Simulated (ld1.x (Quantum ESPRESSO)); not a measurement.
Building the ultrasoft potential for neptunium (Np) (LDA (PZ), fully relativistic).

The input file (ld1.x (Quantum ESPRESSO) 7.5):

```
&input
   title='Np', zed=93., rel=2, dft='PZ', iswitch=3,
   config='[Rn] 5f4 6d1.5 7s1.5 7p0', rel_dist='average',
   nld=7, rlderiv=3.75, eminld=-6.0, emaxld=5.0, deld=0.02
 /
 &inputp
   pseudotype=3, tm=.true., lloc=-1, rcloc=3.00,
   nlcc=.true., new_core_ps=.true.,
   which_augfun='PSQ', rmatch_augfun_nc=.true.,
   file_pseudopw='Np.UPF', file_wfcaegen='ae.wfc', file_wfcncgen='nc.wfc', file_beta='beta', file_chi='chi', file_wfcusgen='us.wfc'
 /
8
6S  1  0   2.00   0.00  1.80  1.95  0.0
7S  2  0   1.50   0.00  1.80  1.95  0.0
6P  2  1   6.00   0.00  2.95  3.45  0.0
7P  3  1   0.00   0.00  2.95  3.45  0.0
6D  3  2   1.50   0.00  2.15  2.80  0.0
6D  3  2   0.00   0.55  2.15  2.80  0.0
5F  4  3   4.00   0.00  1.70  1.90  0.0
5F  4  3   0.00   4.50  1.70  1.90  0.0
 &test
   configts(1)='5f4 6s2 6p6 6d1.5 7s1.5 7p0'
 /
```

Command:

```bash
ld1.x < Np.in > Np.out
```

Resulting log (shortened: banner, matrices, multipoles, cross overlaps and the repeated all-electron block are left out):

```
Program LD1 v.7.5
 classical turning point too close to mesh           7           0          -1
 classical turning point too close to mesh           7           1           1
 classical turning point too close to mesh           7           1          -2
     --------------------------- All-electron run ----------------------------

     Np
     dirac relativistic calculation

     atomic number is 93.00
     dft =PZ   lsd =0 sic =0 latt =0  beta=0.20 tr2=1.0E-14
     Exchange-correlation= PZ
                           (   1   1   0   0   0   0   0)
     mesh =1293 r(mesh) = 101.23054 a.u. xmin = -7.00 dx = 0.01250
     1 Ry =  13.60569312 eV, c = 137.03599908

     n l j   nl                  e(Ry)          e(Ha)          e(eV)
     Spin orbit split results
     1 0 0.5 1S 1( 2.00)     -8735.4007     -4367.7004   -118851.1819
     2 0 0.5 2S 1( 2.00)     -1638.2123      -819.1061    -22289.0137
     2 1 0.5 2P 1( 2.00)     -1580.1979      -790.0989    -21499.6876
     2 1 1.5 2P 1( 4.00)     -1283.4130      -641.7065    -17461.7232
     3 0 0.5 3S 1( 2.00)      -414.9943      -207.4971     -5646.2850
     3 1 0.5 3P 1( 2.00)      -388.6512      -194.3256     -5287.8689
     3 1 1.5 3P 1( 4.00)      -320.0777      -160.0389     -4354.8794
     4 0 0.5 4S 1( 2.00)      -106.3983       -53.1992     -1447.6229
     4 1 0.5 4P 1( 2.00)       -94.5102       -47.2551     -1285.8774
     4 1 1.5 4P 1( 4.00)       -76.5141       -38.2570     -1041.0272
     3 2 1.5 3D 1( 4.00)      -278.5545      -139.2772     -3789.9265
     3 2 2.5 3D 1( 6.00)      -264.7242      -132.3621     -3601.7563
     5 0 0.5 5S 1( 2.00)       -23.8223       -11.9111      -324.1185
     5 1 0.5 5P 1( 2.00)       -19.1623        -9.5811      -260.7162
     5 1 1.5 5P 1( 4.00)       -14.8161        -7.4080      -201.5828
     4 2 1.5 4D 1( 4.00)       -57.6394       -28.8197      -784.2241
     4 2 2.5 4D 1( 6.00)       -54.3424       -27.1712      -739.3656
     6 0 0.5 6S 1( 2.00)        -3.6353        -1.8176       -49.4603
     5 2 1.5 5D 1( 4.00)        -8.0097        -4.0048      -108.9774
     5 2 2.5 5D 1( 6.00)        -7.3639        -3.6820      -100.1914
     4 3 2.5 4F 1( 6.00)       -29.4992       -14.7496      -401.3565
     4 3 3.5 4F 1( 8.00)       -28.6317       -14.3158      -389.5537
     6 1 0.5 6P 1( 2.00)        -2.2794        -1.1397       -31.0122
     6 1 1.5 6P 1( 4.00)        -1.5701        -0.7850       -21.3618
     5 3 2.5 5F 1( 1.71)        -0.3245        -0.1623        -4.4155
     5 3 3.5 5F 1( 2.29)        -0.2538        -0.1269        -3.4527
     6 2 1.5 6D 1( 0.60)        -0.1844        -0.0922        -2.5084
     6 2 2.5 6D 1( 0.90)        -0.1477        -0.0738        -2.0091
     7 0 0.5 7S 1( 1.50)        -0.3183        -0.1592        -4.3308
     7 1 0.5 7P 1( 0.00)        -0.1194        -0.0597        -1.6240
     7 1 1.5 7P 1( 0.00)        -0.0756        -0.0378        -1.0284
     Averaged results
     1 0     1S 1( 2.00)     -8735.4007     -4367.7004   -118851.1819
     2 0     2S 1( 2.00)     -1638.2123      -819.1061    -22289.0137
     2 1     2P 1( 6.00)     -1382.3413      -691.1706    -18807.7113
     3 0     3S 1( 2.00)      -414.9943      -207.4971     -5646.2850
     3 1     3P 1( 6.00)      -342.9356      -171.4678     -4665.8759
     4 0     4S 1( 2.00)      -106.3983       -53.1992     -1447.6229
     4 1     4P 1( 6.00)       -82.5128       -41.2564     -1122.6439
     3 2     3D 1(10.00)      -270.2563      -135.1282     -3677.0244
     5 0     5S 1( 2.00)       -23.8223       -11.9111      -324.1185
     5 1     5P 1( 6.00)       -16.2648        -8.1324      -221.2939
     4 2     4D 1(10.00)       -55.6612       -27.8306      -757.3090
     6 0     6S 1( 2.00)        -3.6353        -1.8176       -49.4603
     5 2     5D 1(10.00)        -7.6222        -3.8111      -103.7058
     4 3     4F 1(14.00)       -29.0034       -14.5017      -394.6120
     6 1     6P 1( 6.00)        -1.8065        -0.9032       -24.5786
     5 3     5F 1( 4.00)        -0.2841        -0.1420        -3.8653
     6 2     6D 1( 1.50)        -0.1623        -0.0812        -2.2088
     7 0     7S 1( 1.50)        -0.3183        -0.1592        -4.3308
     7 1     7P 1( 0.00)        -0.0902        -0.0451        -1.2269

     final scf error:  5.4E-15 reached in  28 iterations

     Etot =  -57729.921677 Ry,  -28864.960839 Ha, -785455.598355 eV

     Ekin =   71266.534416 Ry,   35633.267208 Ha,  969630.597200 eV
     Encl = -149546.285557 Ry,  -74773.142778 Ha,-2034680.868971 eV
     Eh   =   21497.552877 Ry,   10748.776439 Ha,  292489.107342 eV
     Exc  =    -947.723413 Ry,    -473.861707 Ha,  -12894.433927 eV

     normalization and overlap integrals

     s(1S/1S) =  1.000000  <r> =   0.0134  <r2> =    0.0003  r(max) =   0.0080
     s(2S/2S) =  1.000000  <r> =   0.0556  <r2> =    0.0037  r(max) =   0.0476
     s(2P/2P) =  1.000000  <r> =   0.0449  <r2> =    0.0026  r(max) =   0.0344
     s(2P/2P) =  1.000000  <r> =   0.0553  <r2> =    0.0037  r(max) =   0.0431
     s(3S/3S) =  1.000000  <r> =   0.1448  <r2> =    0.0242  r(max) =   0.1343
     s(3P/3P) =  1.000000  <r> =   0.1360  <r2> =    0.0217  r(max) =   0.1246
     s(3P/3P) =  1.000000  <r> =   0.1546  <r2> =    0.0278  r(max) =   0.1430
     s(4S/4S) =  1.000000  <r> =   0.3145  <r2> =    0.1118  r(max) =   0.2989
     s(4P/4P) =  1.000000  <r> =   0.3127  <r2> =    0.1114  r(max) =   0.2952
     s(4P/4P) =  1.000000  <r> =   0.3496  <r2> =    0.1389  r(max) =   0.3304
     s(3D/3D) =  1.000000  <r> =   0.1332  <r2> =    0.0208  r(max) =   0.1100
     s(3D/3D) =  1.000000  <r> =   0.1387  <r2> =    0.0224  r(max) =   0.1142
     s(5S/5S) =  1.000000  <r> =   0.6529  <r2> =    0.4768  r(max) =   0.6172
     s(5P/5P) =  1.000000  <r> =   0.6784  <r2> =    0.5170  r(max) =   0.6408
     s(5P/5P) =  1.000000  <r> =   0.7581  <r2> =    0.6452  r(max) =   0.7081
     s(4D/4D) =  1.000000  <r> =   0.3458  <r2> =    0.1378  r(max) =   0.3182
     s(4D/4D) =  1.000000  <r> =   0.3568  <r2> =    0.1465  r(max) =   0.3262
     s(6S/6S) =  1.000000  <r> =   1.4382  <r2> =    2.3118  r(max) =   1.3230
     s(5D/5D) =  1.000000  <r> =   0.8464  <r2> =    0.8139  r(max) =   0.7633
     s(5D/5D) =  1.000000  <r> =   0.8746  <r2> =    0.8690  r(max) =   0.7925
     s(4F/4F) =  1.000000  <r> =   0.3449  <r2> =    0.1392  r(max) =   0.2773
     s(4F/4F) =  1.000000  <r> =   0.3503  <r2> =    0.1435  r(max) =   0.2808
     s(6P/6P) =  1.000000  <r> =   1.6097  <r2> =    2.9166  r(max) =   1.4440
     s(6P/6P) =  1.000000  <r> =   1.8601  <r2> =    3.9051  r(max) =   1.6362
     s(5F/5F) =  1.000000  <r> =   1.3988  <r2> =    2.4640  r(max) =   1.0176
     s(5F/5F) =  1.000000  <r> =   1.4517  <r2> =    2.6841  r(max) =   1.0304
     s(6D/6D) =  1.000000  <r> =   3.1628  <r2> =   12.0708  r(max) =   2.3219
     s(6D/6D) =  1.000000  <r> =   3.4111  <r2> =   14.1205  r(max) =   2.4717
     s(7S/7S) =  1.000000  <r> =   4.0098  <r2> =   18.2066  r(max) =   3.4209
     s(7P/7P) =  1.000000  <r> =   5.3457  <r2> =   32.8100  r(max) =   4.3925
     s(7P/7P) =  1.000000  <r> =   6.3197  <r2> =   45.9199  r(max) =   5.2326

     ------------------------ End of All-electron run ------------------------

     --------------------- Generating US pseudopotential ---------------------

      Generating local potential from pseudized AE potential:
      Matching radius rcloc =   3.0000

      Local pseudo, rcloc= 2.981 Estimated cut-off energy=     2.80 Ry

      Computing core charge for nlcc:

       r > 1.08 : true rho core
      Core charge pseudized with two Bessel functions
      Integrated core pseudo-charge :  28.24

     Fully relativistic calculation: |psi|^2

     Wfc 6S LC norm =  0.99969134 SC norm =  0.00030866 missing  0.00000000

     Wfc 7S LC norm =  0.99996311 SC norm =  0.00003547 missing  0.00000142

     Wfc 6P LC norm =  0.99975448 SC norm =  0.00024551 missing  0.00000001

     Wfc 6P LC norm =  0.99981583 SC norm =  0.00018408 missing  0.00000009

     Wfc 7P LC norm =  0.99998074 SC norm =  0.00001911 missing  0.00000015

     Wfc 7P LC norm =  0.99998630 SC norm =  0.00001184 missing  0.00000187

     Wfc 6D LC norm =  0.99993654 SC norm =  0.00006344 missing  0.00000002

     Wfc 6D LC norm =  0.99994572 SC norm =  0.00005188 missing  0.00000240

     Wfc 5F LC norm =  0.99967386 SC norm =  0.00032613 missing  0.00000000

     Wfc 5F LC norm =  0.99969117 SC norm =  0.00030863 missing  0.00000020
      Wfc-us  6S rcutus= 1.949  Estimated cut-off energy=    13.99 Ry
      Wfc-us  7S rcutus= 1.949  Estimated cut-off energy=    25.88 Ry
      Wfc-us  6P rcutus= 3.464  Estimated cut-off energy=     7.60 Ry
      Wfc-us  6P rcutus= 3.464  Estimated cut-off energy=     7.37 Ry
      Wfc-us  7P rcutus= 3.464  Estimated cut-off energy=     5.88 Ry
      Wfc-us  7P rcutus= 3.464  Estimated cut-off energy=    13.79 Ry
      Wfc-us  6D rcutus= 2.766  Estimated cut-off energy=    14.77 Ry
      Wfc-us  6D rcutus= 2.766  Estimated cut-off energy=    14.66 Ry
      Wfc-us  6D rcutus= 2.766  Estimated cut-off energy=    17.27 Ry
      Wfc-us  6D rcutus= 2.766  Estimated cut-off energy=    16.68 Ry
      Wfc-us  5F rcutus= 1.901  Estimated cut-off energy=    44.04 Ry
      Wfc-us  5F rcutus= 1.901  Estimated cut-off energy=    43.93 Ry
      Wfc-us  5F rcutus= 1.901  Estimated cut-off energy=    40.35 Ry
      Wfc-us  5F rcutus= 1.901  Estimated cut-off energy=    40.12 Ry

     Q pseudized with Bessel functions
     Expected ecutrho=     215.8840 due to l1=  3   l2=  3

     ------------------- End of pseudopotential generation -------------------

 classical turning point too close to mesh           7           0          -1
 classical turning point too close to mesh           7           1           1
 classical turning point too close to mesh           7           1          -2
     Computing logarithmic derivative in   3.75719

       Warning: n=3, l=1 expected 1 nodes, found 0
       Setting wfc to zero for this iteration
       (This warning will only be printed once per wavefunction)

       Zero norm: self consistency problem; state:  9 (l=  1, j=0.5)
     Computing logarithmic derivative in   3.75719
     Computing the partial wave expansion
     R is outside the sphere for l=    0 j= 0.50
     R is outside the sphere for l=    0 j= 0.50
     R is outside the sphere for l=    1 j= 0.50
     R is outside the sphere for l=    1 j= 0.50
     R is outside the sphere for l=    1 j= 1.50
     R is outside the sphere for l=    1 j= 1.50
     R is outside the sphere for l=    2 j= 1.50
     R is outside the sphere for l=    2 j= 1.50
     R is outside the sphere for l=    2 j= 2.50
     R is outside the sphere for l=    2 j= 2.50
     R is outside the sphere for l=    3 j= 2.50
     R is outside the sphere for l=    3 j= 2.50
     R is outside the sphere for l=    3 j= 3.50
     R is outside the sphere for l=    3 j= 3.50

     ---------------------- Testing the pseudopotential ----------------------

     Np
     dirac relativistic calculation

     atomic number is 93.00   valence charge is 15.00
     dft =PZ   lsd =0 sic =0 latt =0  beta=0.20 tr2=1.0E-14
     mesh =1293 r(mesh) = 101.23054 xmin = -7.00 dx = 0.01250

     n l  j  nl             e AE (Ry)       e PS (Ry)    De AE-PS (Ry)
     4 3 2.5 5F   1( 1.71)       -0.32453       -0.32453        0.00000
     4 3 3.5 5F   1( 2.29)       -0.25377       -0.25377        0.00000
     1 0 0.5 6S   1( 2.00)       -3.63526       -3.63526        0.00000
     2 1 0.5 6P   1( 2.00)       -2.27935       -2.27935        0.00000
     2 1 1.5 6P   1( 4.00)       -1.57006       -1.57006        0.00000
     3 2 1.5 6D   1( 0.60)       -0.18436       -0.18436       -0.00000
     3 2 2.5 6D   1( 0.90)       -0.14766       -0.14766        0.00000
     2 0 0.5 7S   1( 1.50)       -0.31831       -0.31831        0.00000
     3 1 0.5 7P   1( 0.00)       -0.11936       -0.11936        0.00000
     3 1 1.5 7P   1( 0.00)       -0.07559       -0.07559       -0.00000

     eps = 5.3E-15  iter =  3

     Etot =  -57729.921677 Ry,  -28864.960839 Ha, -785455.598355 eV
     Etotps =  -211.153596 Ry,    -105.576798 Ha,   -2872.891030 eV

     Ekin =      30.658388 Ry,      15.329194 Ha,     417.128613 eV
     Encl =    -242.368354 Ry,    -121.184177 Ha,   -3297.589448 eV
     Ehrt =     110.973692 Ry,      55.486846 Ha,    1509.874000 eV
     Ecxc =    -106.330431 Ry,     -53.165216 Ha,   -1446.699216 eV
     (Ecc =     -82.644660 Ry,     -41.322330 Ha,   -1124.437889 eV)
     Epseu=      -4.086891 Ry,      -2.043445 Ha,     -55.604979 eV

     ---------------------- End of pseudopotential test ----------------------
```

The ghost test of this file was not conclusive. Its overlap operator is not positive definite in a basis up to 400 Ry (lowest eigenvalue p3/2 -3.09, d5/2 -28.27), so the file is unfit for use: the generalised eigenproblem breaks down once the basis is large enough, and its test numbers describe a broken file.

Generation and configuration tests took about 5.5 s on one core of a shared server CPU.

Transferability test of the new file with ld1.x, input:

```
&input
   title='Np', zed=93., rel=2, dft='PZ', iswitch=2,
   config='[Rn] 5f4 6d1.5 7s1.5 7p0', rel_dist='average'
 /
 &test
   file_pseudo='Np.UPF', nconf=8,
   configts(1)='5f4 6s2 6p6 6d1.5 7s1.5 7p0',
   configts(2)='5f4 6s2 6p6 6d1 7s2 7p0',
   configts(3)='5f4 6s2 6p6 6d1 7s1 7p0',
   configts(4)='5f4 6s2 6p6 6d1 7s0 7p0',
   configts(5)='5f4 6s2 6p6 6d0 7s0 7p0',
   configts(6)='5f3 6s2 6p6 6d2 7s1 7p0',
   configts(7)='5f3 6s2 6p6 6d2 7s2 7p0',
   configts(8)='5f4 6s2 6p6 6d2 7s0 7p0'
 /
```

```bash
ld1.x < Np.test.in > Np.test.out
```

Pseudopotential blocks of its output, shortened (energy terms left out; the distinct warnings before each block abridged to one line each):

```
     Warning: n=3, l=1 expected 1 nodes, found 0
     ---------------------- Testing the pseudopotential ----------------------

     n l  j  nl             e AE (Ry)       e PS (Ry)    De AE-PS (Ry)
     4 3 2.5 5F   1( 1.71)       -0.32453       -0.32453        0.00000
     4 3 3.5 5F   1( 2.29)       -0.25377       -0.25377        0.00000
     1 0 0.5 6S   1( 2.00)       -3.63526       -3.63526        0.00000
     2 1 0.5 6P   1( 2.00)       -2.27935       -2.27935        0.00000
     2 1 1.5 6P   1( 4.00)       -1.57006       -1.57006        0.00000
     3 2 1.5 6D   1( 0.60)       -0.18436       -0.18436       -0.00000
     3 2 2.5 6D   1( 0.90)       -0.14766       -0.14766        0.00000
     2 0 0.5 7S   1( 1.50)       -0.31831       -0.31831        0.00000
     3 1 0.5 7P   1( 0.00)       -0.11936       -0.11936        0.00000
     3 1 1.5 7P   1( 0.00)       -0.07559       -0.07559       -0.00000

     eps = 5.3E-15  iter =  3

     Etot =  -57729.921677 Ry,  -28864.960839 Ha, -785455.598356 eV
     Etotps =  -211.153596 Ry,    -105.576798 Ha,   -2872.891030 eV

     ---------------------- End of pseudopotential test ----------------------

          ---------------------- Testing the pseudopotential ----------------------

     n l  j  nl             e AE (Ry)       e PS (Ry)    De AE-PS (Ry)
     4 3 2.5 5F   1( 1.71)       -0.35510       -0.35251       -0.00259
     4 3 3.5 5F   1( 2.29)       -0.28410       -0.28222       -0.00188
     1 0 0.5 6S   1( 2.00)       -3.66762       -3.66910        0.00148
     2 1 0.5 6P   1( 2.00)       -2.31071       -2.31055       -0.00017
     2 1 1.5 6P   1( 4.00)       -1.59937       -1.59992        0.00055
     3 2 1.5 6D   1( 0.40)       -0.20245       -0.20309        0.00064
     3 2 2.5 6D   1( 0.60)       -0.16409       -0.16459        0.00051
     2 0 0.5 7S   1( 2.00)       -0.32953       -0.32958        0.00005
     3 1 0.5 7P   1( 0.00)       -0.12528       -0.12528        0.00000
     3 1 1.5 7P   1( 0.00)       -0.07891       -0.07975        0.00084

     eps = 3.4E-15  iter =  9

     Etot =  -57729.998219 Ry,  -28864.999110 Ha, -785456.639762 eV
     Etotps =  -211.230030 Ry,    -105.615015 Ha,   -2873.930963 eV
     dEtot_ae =      -0.076542 Ry
     dEtot_ps =      -0.076434 Ry,   Delta E=      -0.000108 Ry

     ---------------------- End of pseudopotential test ----------------------

          Warning: n=2, l=1 expected 0 nodes, found 1
     ---------------------- Testing the pseudopotential ----------------------

     n l  j  nl             e AE (Ry)       e PS (Ry)    De AE-PS (Ry)
     4 3 2.5 5F   1( 1.71)       -0.81106       -0.80728       -0.00378
     4 3 3.5 5F   1( 2.29)       -0.73957       -0.73707       -0.00250
     1 0 0.5 6S   1( 2.00)       -4.12589       -4.12959        0.00371
     2 1 0.5 6P   1( 2.00)       -2.76873       -2.76935        0.00063
     2 1 1.5 6P   1( 4.00)       -2.05574       -2.05711        0.00137
     3 2 1.5 6D   1( 0.40)       -0.62560       -0.62703        0.00143
     3 2 2.5 6D   1( 0.60)       -0.58004       -0.58125        0.00121
     2 0 0.5 7S   1( 1.00)       -0.71507       -0.71546        0.00039
     3 1 0.5 7P   1( 0.00)       -0.46491       -0.46491        0.00000
     3 1 1.5 7P   1( 0.00)       -0.38820       -0.39623        0.00803  !

     eps = 1.0E-15  iter =  9

     Etot =  -57729.479864 Ry,  -28864.739932 Ha, -785449.587176 eV
     Etotps =  -210.711465 Ry,    -105.355733 Ha,   -2866.875535 eV
     dEtot_ae =       0.441814 Ry
     dEtot_ps =       0.442131 Ry,   Delta E=      -0.000317 Ry

     ---------------------- End of pseudopotential test ----------------------

          ---------------------- Testing the pseudopotential ----------------------

     n l  j  nl             e AE (Ry)       e PS (Ry)    De AE-PS (Ry)
     4 3 2.5 5F   1( 1.71)       -1.33289       -1.32849       -0.00440
     4 3 3.5 5F   1( 2.29)       -1.26062       -1.25830       -0.00232
     1 0 0.5 6S   1( 2.00)       -4.65131       -4.65938        0.00807  !
     2 1 0.5 6P   1( 2.00)       -3.29265       -3.29562        0.00297
     2 1 1.5 6P   1( 4.00)       -2.57535       -2.57890        0.00354
     3 2 1.5 6D   1( 0.40)       -1.10101       -1.10425        0.00324
     3 2 2.5 6D   1( 0.60)       -1.04774       -1.05059        0.00285
     2 0 0.5 7S   1( 0.00)       -1.13298       -1.13426        0.00128
     3 1 0.5 7P   1( 0.00)       -0.83665       -0.83665        0.00000
     3 1 1.5 7P   1( 0.00)       -0.72919       -0.76153        0.03234  !

     eps = 3.6E-16  iter =  9

     Etot =  -57728.557082 Ry,  -28864.278541 Ha, -785437.032087 eV
     Etotps =  -209.787929 Ry,    -104.893965 Ha,   -2854.310183 eV
     dEtot_ae =       1.364596 Ry
     dEtot_ps =       1.365667 Ry,   Delta E=      -0.001072 Ry

     ---------------------- End of pseudopotential test ----------------------

          BEWARE! Errors in PS-KS equations
     Warning: n=1, l=0 expected 0 nodes, found 1
     Warning: n=2, l=0 expected 1 nodes, found 4
     Warning: n=3, l=2 expected 0 nodes, found 3
     ---------------------- Testing the pseudopotential ----------------------

     n l  j  nl             e AE (Ry)       e PS (Ry)    De AE-PS (Ry)
     4 3 2.5 5F   1( 1.71)       -2.03384       -2.05870        0.02486  !
     4 3 3.5 5F   1( 2.29)       -1.95982       -1.98971        0.02989  !
     1 0 0.5 6S   1( 2.00)       -5.35992       -5.41657        0.05665  !
     2 1 0.5 6P   1( 2.00)       -3.99298       -4.03712        0.04414  !
     2 1 1.5 6P   1( 4.00)       -3.25972       -3.25374       -0.00598  !
     3 2 1.5 6D   1( 0.00)       -1.70717       -1.70717        0.00000
     3 2 2.5 6D   1( 0.00)       -1.64254       -1.64254        0.00000
     2 0 0.5 7S   1( 0.00)       -1.63954       -1.63954        0.00000
     3 1 0.5 7P   1( 0.00)       -1.28734       -1.28734        0.00000
     3 1 1.5 7P   1( 0.00)       -1.14144       -1.14144        0.00000

     eps = 2.0E-17  iter = 16

     Etot =  -57727.193227 Ry,  -28863.596614 Ha, -785418.475900 eV
     Etotps =  -122.644108 Ry,     -61.322054 Ha,   -1668.658091 eV
     dEtot_ae =       2.728450 Ry
     dEtot_ps =      88.509489 Ry,   Delta E=     -85.781038 Ry

     ---------------------- End of pseudopotential test ----------------------
```

The test run then stopped with an error in chargeps: “negative rho”.
